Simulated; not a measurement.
A set of 12 reactions (isomerisation), with CCSD(T)/CBS values in kJ/mol:

| reaction | ΔE |
| --- | --- |
| `CC(F)(F)C(F)CF` → `FC[C@@H](F)[C@H](F)CF` | 52.6 |
| `FC[SiH2]O[SiH3]` → `C[SiH](F)[SiH2]O` | -127.9 |
| `CC(F)(F)C(F)CF` → `CC(F)(F)CC(F)F` | -47.6 |
| `CC(F)C=[Se]` → `C/C=C(\F)[SeH]` | 1.9 |
| `BCC[SiH2]C` → `BC[SiH2]CC` | -24.8 |
| `[CH3][SnH]([OH])[AlH2]` → `[CH3][SnH2][O][AlH2]` | -118.5 |
| `COCO` → `OCCO` | -18.0 |
| `F[SiH]1C[NH][GeH2]1` → `N[Si@H]1[GeH2][C@@H]1F` | 203.9 |
| `COC1(F)CO1` → `OC1(O)CC1F` | -23.7 |
| `C=CCC=O` → `C1=COCC1` | -7.9 |
| `C=C(O)S` → `CSC=O` | -55.7 |
| `BC[SiH]1CC1` → `BC(=C)C[SiH3]` | 0.8 |

Computed with an electronic-structure code on PBE0-D4/def2-TZVP structures; ΔE is electronic, products minus reactants. CCSD(T)/CBS adds triple-zeta CCSD(T) − MP2 to the extrapolated MP2 energy (def2 sets, frozen cores). Small cases extrapolate CCSD(T) itself. Functionals use def2-TZVPP. B3LYP here is the variant with VWN-RPA as its local correlation; programs differ in this. Elements past krypton have def2 core potentials. For Ge, Se, Sn outer-core shells are correlated without core-valence functions, which leaves a few kJ/mol of doubt a bond. Scalar relativity is left out up to krypton. One conformer a species, not always the lowest.

Question: Give the mean, mean absolute and largest difference (level minus CCSD(T)/CBS, kJ/mol) for: PBE-D4, r2SCAN-D4, PBE0-D4, B3LYP-D4, ωB97M-V, B2PLYP, PBE, r2SCAN, B3LYP, HF/def2-TZVPP, MP2/def2-TZVPP, SCS-MP2/def2-TZVPP, CCSD(T)/def2-TZVPP, HF/def2-QZVPP. (Estimate.)

Answer: The calculation gave: 
| level | mean | mean absolute | largest |
| --- | --- | --- | --- |
| PBE-D4 | -1.4 | 9.8 | 23.9 |
| r2SCAN-D4 | -0.9 | 7.5 | 21.1 |
| PBE0-D4 | -1.2 | 7.6 | 22.5 |
| B3LYP-D4 | -0.7 | 6.2 | -11.1 |
| ωB97M-V | -0.1 | 4.2 | -12.7 |
| B2PLYP | -0.1 | 5.0 | -10.2 |
| PBE | -1.2 | 10.1 | -24.5 |
| r2SCAN | -0.9 | 7.5 | 21.4 |
| B3LYP | -0.4 | 7.3 | 12.3 |
| HF/def2-TZVPP | 1.3 | 15.3 | -48.2 |
| MP2/def2-TZVPP | 0.0 | 3.8 | 10.7 |
| SCS-MP2/def2-TZVPP | 0.7 | 5.7 | 11.6 |
| CCSD(T)/def2-TZVPP | 0.3 | 2.7 | 5.4 |
| HF/def2-QZVPP | 1.2 | 15.7 | -48.0 |

The largest T1 diagnostic in the set is 0.016, for `CSC=O` (customary mark 0.02).

CCSD(T)/CBS is a level of theory with its own doubt, and the functionals carry their triple-zeta basis error, so these figures describe this set and don't rank the functionals.

Wall-clock times of runs on species here (8 to 16 atoms): PBE-D4/def2-TZVPP single point (23 runs), 0.8 to 17 s each on 2 to 4 threads, plus one NVIDIA H100 GPU for 3 of the runs; r2SCAN-D4/def2-TZVPP single point (23 runs), 1.2 to 18 s each on 2 to 4 threads, plus one NVIDIA H100 GPU for 3 of the runs; CCSD(T)/def2-QZVPP single point (2 runs), 20 to 31 s each on one NVIDIA H100 GPU, with 2 threads; PBE0-D4/def2-TZVP vibrational analysis (8 runs), 93 s to 11 min each on 2 to 4 threads, plus one NVIDIA H100 GPU for 2 of the runs. They ran on various AMD EPYC, Arm Neoverse and Intel Xeon processors (where recorded). Some hosts and some GPUs were shared, so the times are rough. The program was a development build.
